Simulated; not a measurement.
Values are calculated unless marked as measured or tabulated.
Fe+, 25 electrons, occupied as [Ar] 3d6 4s1 (the NIST ground configuration).

Level of theory: Dirac Kohn-Sham, PBE, spin-unpolarised, spherical densities, finite nucleus; open shells fill j = l - 1/2 first; Fermi nuclear charge, rms radius 3.7377 fm (a radial shooting solver on a logarithmic mesh with Libxc functionals).

Energy parts (eV):
part                      energy
total                 -34617.228
kinetic                35099.062
electron-nucleus      -82643.396
Hartree                14434.558
exchange-correlation   -1507.452

Orbitals (lengths in bohr, moments of r in powers of bohr; <r^-3> diverges for s and p1/2):
orbital  occ.  eigenvalue (eV)  <r^-3>
1s1/2       2        -7005.860       -
2s1/2       2        -827.7955       -
2p1/2       2        -714.9080       -
2p3/2       4        -702.4257   469.2
3s1/2       2        -102.4811       -
3p1/2       2         -69.5614       -
3p3/2       4         -68.0227   58.24
3d3/2       4         -16.0177   5.032
3d5/2       2         -15.8635   4.938
4s1/2       1         -12.3231       -

The highest occupied level is 4s1/2 at -12.323 eV. For comparison, the ionisation energy in NIST's Atomic Spectra Database is 16.199 eV (measured). In exact Kohn-Sham theory the highest level is minus the ionisation energy, but local and semilocal functionals leave it too shallow, through self-interaction and a potential that decays too fast; potentials with the right tail come closer. The density falls to 0.001 e/bohr^3 at r = 3.88 bohr.

Beside tabulated values, note that spin-unpolarised runs miss the spin-polarisation part of the exchange energy of open shells.

Run time: the calculation behind this took 0.09 s of wall time on one thread (processor not recorded).
